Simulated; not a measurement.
Values are calculated unless marked as measured or tabulated.
Problem. Cn, configuration [Hg] 5f14 6p4 6d10 7s2 7d2 (a chosen configuration; the ground configuration is not known). Code: a radial shooting solver on a logarithmic mesh with Libxc functionals. Model: Dirac Kohn-Sham, LDA (Slater exchange, VWN5 correlation), spin-unpolarised, spherical densities, finite nucleus; open shells are shared between the two j in proportion to 2j + 1; Fermi nuclear charge, rms radius 6.07 fm (estimated from 0.836 A^(1/3) + 0.57 fm).

Spin-orbit splittings of the eigenvalues, e(l+1/2) - e(l-1/2), with zeta = 2 splitting/(2l+1) and mean radii in bohr:

| shell | occ. | splitting (eV) | zeta (eV) | <r> j=l-1/2 | <r> j=l+1/2 |
|---|---|---|---|---|---|
| 2p | 6 | 10830 | 7219 | 0.03123 | 0.04462 |
| 3p | 6 | 2616 | 1744 | 0.09865 | 0.1225 |
| 3d | 10 | 447.6 | 179.0 | 0.1044 | 0.1109 |
| 4p | 6 | 744.9 | 496.6 | 0.2246 | 0.2683 |
| 4d | 10 | 120.4 | 48.15 | 0.2596 | 0.2712 |
| 4f | 14 | 35.40 | 10.12 | 0.2504 | 0.2558 |
| 5p | 6 | 214.1 | 142.7 | 0.4605 | 0.5465 |
| 5d | 10 | 30.32 | 12.13 | 0.5778 | 0.6035 |
| 5f | 14 | 6.396 | 1.827 | 0.6990 | 0.7154 |
| 6p | 4 | 45.66 | 30.44 | 0.9835 | 1.206 |
| 6d | 10 | 3.951 | 1.580 | 1.526 | 1.628 |
| 7p | 0 | ? | ? | 2.586 | 3.385 |
| 7d | 2 | 0.1187 | 0.04746 | 6.624 | 6.994 |

Estimate the 7p splitting.

Solution. 5.011 eV (zeta = 3.341 eV).

Cost: the run behind this took 0.35 s of wall time on one thread (processor not recorded).
